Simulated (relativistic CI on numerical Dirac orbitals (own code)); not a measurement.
# Level scheme of Fl¹¹¹⁺

These numbers are calculated, not measured: Dirac-Coulomb-Breit CI, separate exchange-only KLI orbitals for each configuration, a model potential for QED, unscaled Slater integrals (own radial code, finite nucleus).

Configurations in the expansion (outside the closed core 1s2): 2s, 2p, 3s, 3p, 3d, 4s, 4p, 4d, 4f, 5s, 5p, 5d, 5f, 5g, 6s, 6p, 6d. Levels of other configurations are missing.

The lowest level is 2s ²S1/2, with 100 % of that term; Hund's rules for 2s give ²S with J = 1/2, in agreement.

```tsv
No.	Configuration	Term	J	E (eV)	%	Next component (%)	Lifetime (s)	jj configuration (%)
1	2s	²S	1/2	0.0	100			2s (100)
2	2p	²P°	1/2	258.8	100		1.72e-10	2p1/2 (100)
3	2p	²P°	3/2	13207.3	100		8.38e-16	2p3/2 (100)
4	3s	²S	1/2	33771.5	100		3.08e-16	3s (100)
5	3p	²P°	1/2	33820.6	100		1.47e-16	3p1/2 (100)
6	3p	²P°	3/2	37691.3	100		5.67e-16	3p3/2 (100)
7	3d	²D	3/2	37693.8	100		7.72e-17	3d3/2 (100)
8	3d	²D	5/2	38491.2	100		9.86e-17	3d5/2 (100)
9	4s	²S	1/2	44926.5	100		5.00e-16	4s (100)
10	4p	²P°	1/2	44943.4	100		2.69e-16	4p1/2 (100)
11	4p	²P°	3/2	46539.0	100		8.46e-16	4p3/2 (100)
12	4d	²D	3/2	46540.5	100		1.74e-16	4d3/2 (100)
13	4f	²F°	5/2	46880.9	100		4.05e-16	4f5/2 (100)
14	4d	²D	5/2	46881.8	100		2.26e-16	4d5/2 (100)
15	4f	²F°	7/2	47038.1	100		4.41e-16	4f7/2 (100)
16	5s	²S	1/2	49835.1	100		8.52e-16	5s (100)
17	5p	²P°	1/2	49842.9	100		4.81e-16	5p1/2 (100)
18	5p	²P°	3/2	50641.9	100		1.36e-15	5p3/2 (100)
19	5d	²D	3/2	50642.8	100		3.32e-16	5d3/2 (100)
20	5f	²F°	5/2	50817.4	100		7.64e-16	5f5/2 (100)
21	5d	²D	5/2	50817.9	100		4.31e-16	5d5/2 (100)
22	5g	²G	7/2	50898.4	100		1.39e-15	5g7/2 (100)
23	5f	²F°	7/2	50898.5	100		8.35e-16	5f7/2 (100)
24	5g	²G	9/2	50945.5	100		1.45e-15	5g9/2 (100)
25	6s	²S	1/2	52403.4	100		1.38e-15	6s (100)
26	6p	²P°	1/2	52407.7	100		7.95e-16	6p1/2 (100)
27	6p	²P°	3/2	52861.7	100		2.11e-15	6p3/2 (100)
28	6d	²D	3/2	52862.3	100		5.68e-16	6d3/2 (100)
29	6d	²D	5/2	52963.4	100		7.36e-16	6d5/2 (100)
```

Energies count from the lowest computed level; ° marks odd parity; lifetimes are radiative, by E1, M1, E2, M2 decay to levels of this space only. Filled j subshells are mostly left out of the jj labels.

The mean weight of the leading LS term, summed over parents, in these 29 levels is 100 %, and that of the leading jj configuration (from the same eigenvectors) 100 %.

At this charge energies of transitions that change n are usually good to better than 1 %, and those within a shell (Δn = 0) to a few per cent.

Cost: the calculation behind this needed 2.1 s (wall time) on one thread (processor not recorded).
